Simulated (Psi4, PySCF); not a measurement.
C$_{4}$H$_{9}$AlClN (SMILES CC#N.[CH3][Al]([CH3])[Cl]), singlet, at a GFN2-xTB geometry (such geometries of metal compounds can be far from the true shape), atoms displaced at random by about 0.03 Å a coordinate. Base run: PySCF with B3LYP/STO-3G, gradient.

The PySCF input:
```python
from pyscf import gto, scf, dft

mol = gto.Mole()
mol.atom = '''
    Al    0.56744555   -0.89852317    0.00450042
    Cl    1.49453335    0.46447902   -1.21060660
    C     1.26696734   -1.01784344    1.89789878
    H     1.49869001   -0.03254571    2.40474686
    H     2.23387013   -1.53982058    1.92762808
    H     0.61536632   -1.56019894    2.58876032
    C    -0.50772712   -2.41873507   -0.78756226
    H    -1.14883528   -2.03999936   -1.62461180
    H    -1.11902100   -2.90411527   -0.17781344
    H     0.23185604   -3.07916628   -1.26740298
    C    -2.31297611    2.57530172    0.39063991
    C    -1.66090397    1.36373791    0.49637730
    N    -1.09782196    0.38510723    0.48822397
    H    -3.33814279    2.42560531    0.10406382
    H    -1.75945946    3.27717461   -0.31847102
    H    -2.29628807    3.07636821    1.40044408
'''
mol.basis = 'sto-3g'
mol.verbose = 4
mol.build()

mf = dft.RKS(mol)
mf.xc = 'b3lyp'
mf.kernel()
g = mf.nuc_grad_method()
grad = g.kernel()
```

Programs used: Psi4, PySCF; a row that names a program was run with it.

The coordinate followed is z of atom 11.

Variants of this job, named by their change:

```
change                                                  dE/dx (Eh/bohr)  net force (Eh/bohr)
------------------------------------------------------  ---------------  -------------------
base                                                          -0.014742             0.000028
finite difference step (bohr) = 1e-5; conv_tol = 1e-11        -0.014750                    -
grids.level = 1; grid_response = off                          -0.014720             0.000619
grids.level = 0; grid_response = on                           -0.015147             0.000000
density fitting = on                                          -0.014740             0.000028
grids.level = 5; grid_response = on                           -0.014750             0.000000
finite difference step (bohr) = 0.2; conv_tol = 1e-11                 …                    -
code = psi4                                                   -0.014752             0.000029
finite difference step (bohr) = 1e-3; conv_tol = 1e-11        -0.014749                    -
conv_tol = 1e-6                                               -0.014748             0.000028
density fitting = on; auxbasis_response = off                 -0.014770             0.000589
finite difference step (bohr) = 1e-4; conv_tol = 1e-11        -0.014749                    -
```

Task: Complete the blanks.

Result: 
- finite difference step (bohr) = 0.2; conv_tol = 1e-11, dE/dx (Eh/bohr): -0.009864

The net force is zero for an exact gradient.
